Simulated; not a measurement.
Eu33+, 30 electrons, occupied as [Ar] 3d10 4s2.

Method: scalar-relativistic Kohn-Sham, revPBE, spin-unpolarised, spherical densities, finite nucleus; Fermi nuclear charge, rms radius 5.1115 fm; computed with a radial shooting solver on a logarithmic mesh with Libxc functionals.

Energy parts (hartree):
| part | energy |
|---|---|
| total | -10238.5431 |
| kinetic | 11007.1899 |
| electron-nucleus | -23402.8071 |
| Hartree | 2353.1023 |
| exchange-correlation | -196.0282 |

Orbitals (lengths in bohr, moments of r in powers of bohr; <r^-3> diverges for s and p1/2; r(max) is where P^2 peaks):
\begin{tabular}{lrrrrrr}
orbital & occ. & eigenvalue (hartree) & <r> & <r^4> & r(max) & <r^-3> \\ \hline
1s & 2 & -1825.372 & 0.02232 & 1.225e-06 & 0.01420 & - \\
2s & 2 & -338.8801 & 0.09494 & 0.0001942 & 0.08047 & - \\
2p & 6 & -307.2311 & 0.08370 & 0.0001442 & 0.06504 & 10820 \\
3s & 2 & -108.7272 & 0.2456 & 0.007057 & 0.2269 & - \\
3p & 6 & -98.84468 & 0.2430 & 0.007225 & 0.2220 & 2344 \\
3d & 10 & -85.97259 & 0.2197 & 0.005519 & 0.1808 & 320.6 \\
4s & 2 & -51.18321 & 0.4975 & 0.1068 & 0.4889 & - \\
4p & 0 & -47.46007 & 0.5083 & 0.1194 & 0.4995 & 745.3 \\
4d & 0 & -42.55928 & 0.5070 & 0.1251 & 0.4934 & 99.36 \\
4f & 0 & -37.72366 & 0.4766 & 0.09980 & 0.4178 & 22.68 \\
5s & 0 & -29.89568 & 0.8399 & 0.8289 & 0.8695 & - \\
\end{tabular}

The highest occupied level is 4s at -1392.8 eV. Summed over all electrons, <r^2> = 1.741 bohr^2, which gives a Langevin (diamagnetic) susceptibility term of -1.38 x 10^-6 cm^3/mol. For comparison, the ionisation energy in NIST's Atomic Spectra Database is 1406 eV (theoretical). In exact Kohn-Sham theory the highest level is minus the ionisation energy, but local and semilocal functionals leave it too shallow, through self-interaction and a potential that decays too fast; potentials with the right tail come closer.

Run time: the run behind this took 0.1 s of wall time on one thread (processor not recorded).
